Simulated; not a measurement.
All-electron atom: Fr4+ in [Xe] 4f14 5d10 6s1 6p3 7s1 (not the ground configuration).

Calculated with a radial shooting solver on a logarithmic mesh with Libxc functionals: Dirac Kohn-Sham, LDA (Slater exchange, Perdew-Wang correlation), spin-unpolarised, spherical densities, finite nucleus; open shells fill j = l - 1/2 first; Fermi nuclear charge, rms radius 5.6951 fm.

Energy parts (eV):
| part | energy |
|---|---|
| total | -661259.27 |
| kinetic | 786981.43 |
| electron-nucleus | -1683852.39 |
| Hartree | 247001.07 |
| exchange-correlation | -11389.37 |

Orbitals (lengths in bohr, moments of r in powers of bohr; <r^-3> diverges for s and p1/2):
orbital  occ.  eigenvalue (eV)  <r^-3>       <r^4>      <r^2>   <1/r>
1s1/2       2        -101071.5       -   2.633e-07  0.0003062   111.2
2s1/2       2        -18512.88       -  0.00003672   0.004551   27.80
2p1/2       2        -17837.66       -  0.00002129   0.003167   27.78
2p3/2       4        -14931.89   28860  0.00003697   0.004339   21.36
3s1/2       2        -4600.542       -    0.001314    0.02944   10.16
3p1/2       2        -4290.513       -    0.001124    0.02657   10.08
3p3/2       4        -3631.314    6983    0.001683    0.03279   8.394
3d3/2       4        -3123.559    1236    0.001082    0.02478   8.299
3d5/2       6        -2986.053   980.4    0.001218    0.02645   7.939
4s1/2       2        -1147.036       -     0.02766     0.1387   4.344
4p1/2       2        -1009.356       -     0.02857     0.1393   4.239
4p3/2       4        -842.3076    1781     0.04169     0.1686   3.652
4d3/2       4        -618.3370   291.3     0.04563     0.1711   3.467
4d5/2       6        -587.2388   225.3     0.05084     0.1808   3.340
4f5/2       6        -294.1069   52.97     0.06249     0.1838   3.045
4f7/2       8        -286.4767   49.90     0.06601     0.1890   2.997
5s1/2       2        -266.6833       -      0.5591     0.6286   1.880
5p1/2       2        -215.8155       -      0.7011     0.6968   1.766
5p3/2       4        -179.5970   383.5       1.043     0.8495   1.551
5d3/2       4        -105.7002   48.67       2.040      1.152   1.314
5d5/2       6        -100.5998   37.09       2.302      1.223   1.268
6s1/2       1         -70.0862       -       13.25      3.068  0.7934
6p1/2       2         -55.6784       -       20.42      3.783  0.7089
6p3/2       1         -49.2821   68.18       29.63      4.570  0.6358
6d3/2       0         -31.1787   7.039       84.34      7.649  0.4880
6d5/2       0         -30.4355   5.480       92.20      8.010  0.4763
7s1/2       1         -28.7522       -       207.3      12.39  0.3876
7p1/2       0         -24.0866       -       318.2      15.33  0.3496
7p3/2       0         -22.2483   20.40       415.9      17.56  0.3258

The highest occupied level is 7s1/2 at -28.752 eV. The configuration is held as typed, so some empty levels lie below it. The electron density at the nucleus is 4.069e+06 e/bohr^3. The density falls to 0.001 e/bohr^3 at r = 4.34 bohr.

Cost: the run behind this took 0.24 s of wall time on one thread (processor not recorded).
